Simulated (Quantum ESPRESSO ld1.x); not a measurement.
Lr72+, configuration [Ar] 3d10 4s2 4p1. All-electron calculation, scalar-relativistic Kohn-Sham, LDA (Slater exchange, Perdew-Wang correlation), spin-polarised, spherical densities, point nucleus; open shells are filled with parallel spins first. Program: ld1.x of Quantum ESPRESSO 7.5.

Radial electron density D(r) = 4 pi r^2 rho(r):

```
   r/bohr * D(r) (the largest magnitude, 203, reaches the edge; | marks zero)
 0.001111 |            *
 0.001401 |               *
 0.001781 |                    *
 0.002246 |                        *
 0.002832 |                             *
   0.0036 |                                  *
  0.00454 |                                      *
 0.005772 |                                         *
 0.007279 |                                         *
  0.00918 |                                       *
  0.01167 |                                    *
  0.01472 |                                   *
  0.01871 |                                     *
  0.02359 |                                            *
  0.02976 |                                                    *
  0.03783 |                                                      *
   0.0477 |                                                *
  0.06064 |                                        *
  0.07648 |                                         *
  0.09645 |                                               *
   0.1226 |                                           *
   0.1546 |                           *
   0.1966 |            *
   0.2479 |      *
   0.3126 |  *
   0.3974 |*
   0.5012 *
   0.6372 *
```

D(r) has 3 maxima, at r = 0.00656, 0.0355, 0.102 bohr, and minima at 0.0145, 0.0662 bohr, inside which lie 1.82, 10.75 electrons.

Timing: the calculation behind this took 1.9 s (wall time) on one thread (processor not recorded).
